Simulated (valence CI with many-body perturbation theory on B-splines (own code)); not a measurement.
**E1 line list for Mt102+**

Computed by valence CI with perturbative core correlation (CI+MBPT): five valence electrons over a frozen Dirac-Fock core [He], radial functions for each j: 9 s, 9 p, 8 d, 6 f, 3 g, 1 h, with the one-electron correlation potential Σ1 (screened to all orders), the two-electron term Σ2, the three-electron term Σ3, Breit, model QED; selected single and double excitations, second order for the rest (own B-spline code, finite nucleus).

The last digits are not significant, and no measured levels were compared; by estimate large intervals hold to a few tenths of a per cent, small ones and those within an open d or f shell to about a per cent. Among the levels kept, up to 1600 cm⁻¹ of a level comes from second order outside the variational space, and about a tenth of that is noise between levels of different J, which matters for small intervals.

Lines 201 to 250 of 284 in falling wavelength, among levels below 32054 eV, chosen from the strongest by gf and those to the six lowest levels. Wavelengths and rates use the calculated energies. Electric multipoles are in the length gauge, E1 and E2 with the static RPA response of the core. Weak lines are less certain than strong ones. Lines between different terms over intervals too small for the method are left out, as are lines whose strength nearly cancels. The highest levels of a list are the least certain.

Levels are named by their leading jj configuration (3d3/2^4 stands for four electrons in 3d with j = 3/2), which in mixed levels can hold well under half, so a name can repeat and another be missing. Letters in brackets count levels of one name in rising energy.

```tsv
λ vac (Å)	Upper	Lower	A (s⁻¹)	S (a.u.) with core polarisation	S without
0.5813	(2s 2p1/2^2 2p3/2 3d3/2) J=3/2 [b]	(2s 2p1/2^2 2p3/2^2) J=3/2	8.16e+14	3.17e-04	3.17e-04
0.5812	(2s 2p1/2^2 2p3/2 3d3/2) J=5/2 [b]	(2s 2p1/2^2 2p3/2^2) J=3/2	2.39e+14	1.39e-04	1.39e-04
0.5812	(2s 2p1/2^2 2p3/2 3d3/2) J=3/2 [b]	(2s 2p1/2^2 2p3/2^2) J=1/2	2.16e+14	8.36e-05	8.36e-05
0.5809	(2s^2 2p1/2 2p3/2 3d3/2) J=3/2 [b]	(2s^2 2p1/2 2p3/2^2) J=1/2	5.30e+14	2.05e-04	2.05e-04
0.5807	(2s 2p1/2^2 2p3/2 3d3/2) J=1/2 [b]	(2s 2p1/2^2 2p3/2^2) J=3/2	7.31e+14	1.41e-04	1.41e-04
0.5806	(2s 2p1/2^2 2p3/2 3d3/2) J=1/2 [b]	(2s 2p1/2^2 2p3/2^2) J=1/2	5.23e+14	1.01e-04	1.01e-04
0.5804	(2s^2 2p1/2 2p3/2 3d3/2) J=1/2 [b]	(2s^2 2p1/2 2p3/2^2) J=1/2	2.63e+14	5.08e-05	5.09e-05
0.5803	(2s 2p1/2^2 2p3/2 3d3/2) J=5/2 [a]	(2s 2p1/2^2 2p3/2^2) J=5/2	6.89e+14	3.99e-04	3.99e-04
0.5803	(2s^2 2p1/2^2 3d3/2) J=3/2	(2s^2 2p1/2^2 2p3/2) J=3/2	1.26e+15	4.85e-04	4.86e-04
0.5801	(2s 2p1/2^2 2p3/2 3d3/2) J=7/2	(2s 2p1/2^2 2p3/2^2) J=5/2	3.51e+14	2.71e-04	2.71e-04
0.5800	(2s 2p1/2^2 2p3/2 3d3/2) J=3/2 [a]	(2s 2p1/2^2 2p3/2^2) J=5/2	1.18e+15	4.54e-04	4.54e-04
0.5790	(2s^2 2p1/2 2p3/2 3d3/2) J=5/2 [a]	(2s^2 2p1/2 2p3/2^2) J=5/2	8.16e+14	4.69e-04	4.69e-04
0.5789	(2s^2 2p1/2 2p3/2 3d3/2) J=3/2 [a]	(2s^2 2p1/2 2p3/2^2) J=5/2	1.53e+14	5.86e-05	5.86e-05
0.5787	(2s^2 2p1/2 2p3/2 3d3/2) J=7/2	(2s^2 2p1/2 2p3/2^2) J=5/2	3.73e+14	2.86e-04	2.86e-04
0.5787	(2s^2 2p1/2 2p3/2 3d3/2) J=5/2 [a]	(2s^2 2p1/2 2p3/2^2) J=3/2	2.17e+11	1.24e-07	1.24e-07
0.5785	(2s^2 2p1/2 2p3/2 3d3/2) J=3/2 [a]	(2s^2 2p1/2 2p3/2^2) J=3/2	9.03e+14	3.45e-04	3.45e-04
0.5781	(2s^2 2p1/2 2p3/2 3d3/2) J=5/2 [b]	(2s^2 2p1/2 2p3/2^2) J=5/2	5.53e+13	3.16e-05	3.16e-05
0.5781	(2s^2 2p1/2 2p3/2 3d3/2) J=1/2 [a]	(2s^2 2p1/2 2p3/2^2) J=3/2	8.97e+14	1.71e-04	1.71e-04
0.5780	(2s^2 2p1/2 2p3/2 3d3/2) J=3/2 [b]	(2s^2 2p1/2 2p3/2^2) J=5/2	1.14e+15	4.36e-04	4.36e-04
0.5778	(2s^2 2p1/2 2p3/2 3d3/2) J=5/2 [b]	(2s^2 2p1/2 2p3/2^2) J=3/2	4.04e+14	2.31e-04	2.31e-04
0.5776	(2s^2 2p1/2 2p3/2 3d3/2) J=3/2 [b]	(2s^2 2p1/2 2p3/2^2) J=3/2	4.61e+13	1.75e-05	1.75e-05
0.5771	(2s^2 2p1/2 2p3/2 3d3/2) J=1/2 [b]	(2s^2 2p1/2 2p3/2^2) J=3/2	4.66e+14	8.84e-05	8.84e-05
0.5760	(2s 2p1/2^2 2p3/2 3d3/2) J=3/2 [b]	(2s 2p1/2^2 2p3/2^2) J=5/2	1.53e+14	5.76e-05	5.76e-05
0.5759	(2s 2p1/2^2 2p3/2 3d3/2) J=5/2 [b]	(2s 2p1/2^2 2p3/2^2) J=5/2	2.33e+14	1.32e-04	1.32e-04
0.5708	(2s 2p1/2^2 2p3/2 3p3/2) J=3/2 [a]	(2s^2 2p1/2 2p3/2^2) J=1/2	8.62e+11	3.16e-07	3.17e-07
0.5697	(2s 2p1/2^2 2p3/2 3p3/2) J=1/2 [a]	(2s^2 2p1/2 2p3/2^2) J=1/2	2.02e+12	3.69e-07	3.69e-07
0.5686	(2s 2p1/2^2 2p3/2 3p3/2) J=7/2	(2s^2 2p1/2 2p3/2^2) J=5/2	2.79e+12	2.02e-06	2.02e-06
0.5680	(2s 2p1/2^2 2p3/2 3p3/2) J=3/2 [a]	(2s^2 2p1/2 2p3/2^2) J=5/2	5.69e+12	2.06e-06	2.06e-06
0.5676	(2s 2p1/2^2 2p3/2 3p3/2) J=3/2 [a]	(2s^2 2p1/2 2p3/2^2) J=3/2	1.56e+13	5.63e-06	5.63e-06
0.5672	(2s 2p1/2^2 2p3/2 3p3/2) J=5/2 [a]	(2s^2 2p1/2 2p3/2^2) J=5/2	1.09e+13	5.90e-06	5.90e-06
0.5668	(2s 2p1/2^2 2p3/2 3p3/2) J=5/2 [a]	(2s^2 2p1/2 2p3/2^2) J=3/2	3.30e+13	1.78e-05	1.78e-05
0.5665	(2s 2p1/2^2 2p3/2 3p3/2) J=1/2 [a]	(2s^2 2p1/2 2p3/2^2) J=3/2	4.68e+11	8.40e-08	8.41e-08
0.5664	(2s^2 2p1/2 2p3/2 3d5/2) J=3/2 [a]	(2s^2 2p1/2 2p3/2^2) J=1/2	7.30e+12	2.62e-06	2.62e-06
0.5660	(2s 2p1/2^2 2p3/2 3p3/2) J=1/2 [b]	(2s^2 2p1/2 2p3/2^2) J=1/2	7.80e+14	1.40e-04	1.40e-04
0.5658	(2s 2p1/2^2 2p3/2 3p3/2) J=3/2 [b]	(2s^2 2p1/2 2p3/2^2) J=1/2	2.73e+14	9.76e-05	9.76e-05
0.5651	(2s^2 2p1/2^2 5s) J=1/2	(2s^2 2p1/2 2p3/2^2) J=1/2	4.52e+14	8.04e-05	8.05e-05
0.5650	(2s^2 2p1/2 2p3/2 3d5/2) J=3/2 [b]	(2s^2 2p1/2 2p3/2^2) J=1/2	7.10e+15	2.53e-03	2.53e-03
0.5648	(2s^2 2p1/2^2 3d5/2) J=5/2	(2s^2 2p1/2^2 2p3/2) J=3/2	7.36e+15	3.93e-03	3.93e-03
0.5647	(2s^2 2p1/2 2p3/2 3d5/2) J=1/2	(2s^2 2p1/2 2p3/2^2) J=1/2	6.23e+15	1.11e-03	1.11e-03
0.5641	(2s 2p1/2^2 2p3/2 3p3/2) J=5/2 [b]	(2s^2 2p1/2 2p3/2^2) J=5/2	1.69e+14	9.01e-05	9.01e-05
0.5640	(2s^2 2p1/2 2p3/2 3d5/2) J=7/2 [a]	(2s^2 2p1/2 2p3/2^2) J=5/2	7.04e+13	4.99e-05	4.99e-05
0.5637	(2s 2p1/2^2 2p3/2 3p3/2) J=5/2 [b]	(2s^2 2p1/2 2p3/2^2) J=3/2	4.30e+14	2.28e-04	2.28e-04
0.5636	(2s^2 2p1/2 2p3/2 3d5/2) J=3/2 [a]	(2s^2 2p1/2 2p3/2^2) J=5/2	3.32e+14	1.17e-04	1.17e-04
0.5634	(2s^2 2p1/2 2p3/2 3d5/2) J=5/2 [a]	(2s^2 2p1/2 2p3/2^2) J=5/2	3.59e+15	1.90e-03	1.90e-03
0.5633	(2s^2 2p1/2 2p3/2 3d5/2) J=3/2 [a]	(2s^2 2p1/2 2p3/2^2) J=3/2	3.31e+15	1.17e-03	1.17e-03
0.5631	(2s^2 2p1/2 2p3/2 3d5/2) J=5/2 [a]	(2s^2 2p1/2 2p3/2^2) J=3/2	2.17e+15	1.14e-03	1.15e-03
0.5630	(2s 2p1/2^2 2p3/2 3p3/2) J=3/2 [b]	(2s^2 2p1/2 2p3/2^2) J=5/2	6.33e+13	2.23e-05	2.23e-05
0.5629	(2s 2p1/2^2 2p3/2 3p3/2) J=1/2 [b]	(2s^2 2p1/2 2p3/2^2) J=3/2	7.36e+13	1.30e-05	1.30e-05
0.5628	(2s^2 2p1/2 2p3/2 3d5/2) J=5/2 [b]	(2s^2 2p1/2 2p3/2^2) J=5/2	1.99e+15	1.05e-03	1.05e-03
0.5628	(2s^2 2p1/2 2p3/2 3d5/2) J=7/2 [b]	(2s^2 2p1/2 2p3/2^2) J=5/2	1.18e+16	8.33e-03	8.33e-03
```

Cost: the calculation behind this took 2.8 min of wall time on one thread of Arm Neoverse V1. The host was shared with other jobs.
